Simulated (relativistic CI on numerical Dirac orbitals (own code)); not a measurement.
# Energy levels of Rf⁶⁷⁺

These numbers are calculated, not measured: Dirac-Coulomb-Breit CI, separate exchange-only KLI orbitals for each configuration, model QED (radiative potential, 1s self-energy scaled to tabulated hydrogen-like ionisation energies), unscaled Slater integrals (own radial code, finite nucleus).

Configurations in the expansion (outside the closed core [Ar] 3d10): 4s2 4p6 4d, 4s2 4p6 4f, 4s2 4p5 4d2, 4s2 4p5 4d 4f, 4s 4p6 4d2, 4s 4p6 4d 4f, 4s2 4p6 5s, 4s2 4p6 5p, 4s2 4p6 5d, 4s2 4p5 4d 5s, 4p6 4d2 4f, 4s2 4p6 5f, 4s 4p6 4f 5s, 4s2 4p5 4d 5p, 4s2 4p6 5g, 4s2 4p5 4d 5d, 4s 4p6 4d 5s, 4p6 4d3, 4p5 4d4, 4p5 4d3 4f, 4p6 4d 4f2, 4p6 4f3, 4p5 4d2 4f2, 4p5 4d 4f3, 4p6 4f2 5s, 4s 4p6 4f2, 4s 4p5 4f3, 4s 4p6 4f 5p, 4s 4p5 4f2 5p, 4p6 4f2 5p. Double excitations out of closed p, d and f shells are left out; levels of such configurations are missing from the list, as are those of other unlisted configurations, and high levels can miss mixing partners. These lack a partner that the ground configuration has and come out too high: 4s2 4p5 4d 5s, 4s2 4p5 4d 5p, 4s2 4p5 4d 5d, 4s2 4p6 5d, 4s2 4p6 5f.

The lowest level is 4s2 4p6 4d 2D_3/2, with 100 % of that term; Hund's rules for 4s2 4p6 4d give 2D with J = 3/2, in agreement.

```
No.  Configuration  Term     J   E (eV)    %  Next component (%)  Lifetime (s)
  1     4s2 4p6 4d    2D   3/2    0.000  100                                  
  2     4s2 4p6 4d    2D   5/2  113.257  100                          1.23e-07
  3    4p5 4d2(3F)   4D°   3/2  267.707   35              26 4F°      1.02e-10
  4    4p5 4d2(3F)   4D°   1/2  271.461   77              20 2P°      1.73e-11
  5    4p5 4d2(3F)   4F°   5/2  274.025   32              24 2D°      3.09e-11
  6    4p5 4d2(3F)   2G°   7/2  275.445   35              28 2F°      8.31e-08
  7    4p5 4d2(1S)   2P°   3/2  290.313   36              19 4P°      8.61e-11
  8    4p5 4d2(3F)   4D°   5/2  375.802   47              21 4P°      6.77e-10
  9    4p5 4d2(3F)   4G°   9/2  380.539   69              20 2G°      9.35e-08
 10    4p5 4d2(3F)   4F°   7/2  382.395   42              31 4D°      3.43e-11
 11    4p5 4d2(3F)   4D°   3/2  386.003   47              34 2D°      1.71e-11
 12    4p5 4d2(3P)   4P°   5/2  386.532   37              34 2F°      3.31e-11
 13    4p5 4d2(1G)   2H°  11/2  387.991   75              25 4G°      8.03e-05
 14    4p5 4d2(3F)   2G°   7/2  389.022   45              30 2F°      9.18e-10
 15    4p5 4d2(3P)   2S°   1/2  392.829   36              29 4P°      8.42e-09
 16    4p5 4d2(1G)   2G°   7/2  397.084   33              33 2F°      9.85e-11
 17    4p5 4d2(3P)   4D°   5/2  397.568   46              40 2D°      4.28e-11
 18    4p5 4d2(3P)   4S°   3/2  400.118   38              28 2D°      6.56e-11
 19    4p5 4d2(1G)   2G°   9/2  401.154   65              20 2H°      2.22e-06
 20    4p5 4d2(1G)   2F°   5/2  406.661   49   38 4s2 4p6 4f 2F°      1.39e-12
 21    4p5 4d2(3F)   2D°   3/2  422.257   46              24 4F°      2.71e-13
 22    4p5 4d2(3P)   2P°   1/2  430.796   74              20 4D°      2.29e-13
 23     4s2 4p6 4f   2F°   5/2  458.901   60  30 4s2 4p5 4d2 2F°      1.66e-13
 24     4s2 4p6 4f   2F°   7/2  467.477   85   7 4s2 4p5 4d2 2F°      4.79e-12
 25    4p5 4d2(3F)   4G°  11/2  493.083   75              25 2H°      6.78e-08
 26    4p5 4d2(1D)   2D°   5/2  498.181   53              19 2F°      2.86e-10
 27    4p5 4d2(3F)   4F°   9/2  501.101   52              41 2G°      6.08e-08
 28    4p5 4d2(1D)   2F°   7/2  506.157   48              40 4D°      3.45e-12
 29    4p5 4d2(1D)   2P°   1/2  507.952   59              26 2S°      7.89e-11
 30    4p5 4d2(1S)   2P°   3/2  523.999   55              23 2D°      1.50e-09
 31    4p5 4d2(3F)   2F°   7/2  527.457   43              26 4D°      3.87e-13
 32    4p5 4d2(3P)   2P°   3/2  540.359   56              17 2D°      2.62e-13
 33    4p5 4d2(3F)   2D°   5/2  543.675   57              15 2F°      1.95e-13
 34  4s2 4p5 4d 4f    4G   5/2  686.206   83               12 2F      9.70e-12
 35  4s2 4p5 4d 4f    2I  11/2  697.881   47               32 4I      2.39e-11
 36  4s2 4p5 4d 4f    4G   7/2  699.051   37               33 4H      5.34e-12
 37  4s2 4p5 4d 4f    4F   3/2  702.086   34               26 2D      8.59e-13
 38  4s2 4p5 4d 4f    4D   1/2  702.838   63               32 2P      8.32e-13
 39  4s2 4p5 4d 4f    4H   9/2  704.206   31               30 2H      2.29e-11
 40  4s2 4p5 4d 4f    2D   5/2  704.488   29               26 4F      9.35e-13
 41  4s2 4p5 4d 4f    2F   7/2  707.835   31               27 2G      9.58e-13
 42  4s2 4p5 4d 4f    4F   3/2  712.282   68               14 2D      4.26e-13
 43  4s2 4p5 4d 4f    4F   5/2  713.677   33               27 4G      4.06e-13
 44  4s2 4p5 4d 4f    2H   9/2  718.798   39               29 4H      3.68e-13
 45  4s2 4p5 4d 4f    4G   7/2  720.761   31               26 2G      3.55e-13
```

Energies count from the lowest computed level; ° marks odd parity; lifetimes are radiative, by E1, M1, E2, M2, E3 decay to levels of this space only. Percentages are summed over parent terms; the parents shown are those of the largest component, closed shells are left out there.

The mean weight of the leading LS term, summed over parents, in these 45 levels is 52 %, and that of the leading jj configuration (from the same eigenvectors) 96 %, so jj coupling describes them better and the LS labels are nominal.

At this charge energies of transitions that change n are usually good to better than 1 %, and those within a shell (Δn = 0) to a few per cent.

LS names give the leading component of a level, which can be under half, so a name can repeat, a term be missing and a line seem to break the LS rules.

Run time: the calculation behind this took 22 s of wall time on one thread of Arm Neoverse N1. The host was shared, so the time is rough.
